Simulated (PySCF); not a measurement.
**Bk⁸⁹⁺ (berkelium, charge +89) across methods**

[He] 2s2 2p4, high-spin 3P determinant. Computed with PySCF 2.14 in an even-tempered Gaussian basis (18 s from 78 bohr⁻², ratio 2.2; 13 p from 100 bohr⁻², ratio 2.2; 5 d from 390 bohr⁻², ratio 2.4; 5 f from 580 bohr⁻², ratio 2.4; 4 g from 870 bohr⁻², ratio 2.4), with scalar relativity by spin-free X2C-1e.

```
 method   E (hartree)  mean ε 2s β (eV)  mean ε 2p α (eV)  mean ε 2p β (eV)  Σ⟨r²⟩ (bohr²)   ⟨S²⟩
   PBE0     -18305.45          -34957.4          -30688.2          -30604.8        0.01777  2.000
    UHF  -18302.35451          -35121.5          -30871.0          -30774.0        0.01776  2.000
    PBE     -18306.40          -34902.0          -30626.8          -30547.9        0.01778  2.000
 r2SCAN     -18305.50          -34919.3          -30656.7          -30573.4        0.01777  2.000
    LDA     -18289.23          -34876.5          -30616.8          -30527.0        0.01779  2.000
 PBEsol     -18299.57          -34890.9          -30621.8          -30538.1        0.01778  2.000
r2SCANh     -18305.22          -34939.7          -30678.3          -30593.6        0.01777  2.000
```

Spin-orbit coupling is strong in this species (close to jj coupling), so the high-spin LS determinant is a model state, not a physical level.
